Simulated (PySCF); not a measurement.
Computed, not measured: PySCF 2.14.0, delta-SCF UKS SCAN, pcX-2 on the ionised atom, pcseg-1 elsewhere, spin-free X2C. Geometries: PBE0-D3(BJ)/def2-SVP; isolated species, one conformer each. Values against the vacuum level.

Task: Rank by computed C 1s binding energy, lowest first.
A. C6 in `[CH2:1]=[C:2]([CH3:3])[Si@H:4]1[CH2:5][CH2:6][SiH2:7][O:8]1`
B. C1 in `[CH:1]#[C:2][GeH2:3][Br:4]`
C. C1 in `[CH3:1][CH:2]([CH3:3])[O:4][SiH2:5][C:6]#[C:7][SiH3:8]`
D. C4 in `[NH2:1][C:2](=[S:3])[c:4]1[cH:5][cH:6][cH:7][n:8][cH:9]1`

Result: A (290.18 eV), C (290.47 eV), B (290.78 eV), D (291.09 eV).

The highest is bonded to 2 C (aromatic in the SMILES) and C, the lowest to C, 2 H and Si; the range is 0.91 eV.

1 of these hole states is spin-contaminated (⟨S²⟩ 0.86, against 0.75; counted from 0.85) and less certain.

Time and hardware: 4 timed runs behind this (inputs of 7 to 20 atoms) needed 12 s to 8.8 min of wall time each, on one thread of Arm Neoverse V2 or Intel Xeon at 2.5 GHz (where recorded). Some hosts were shared with other jobs.
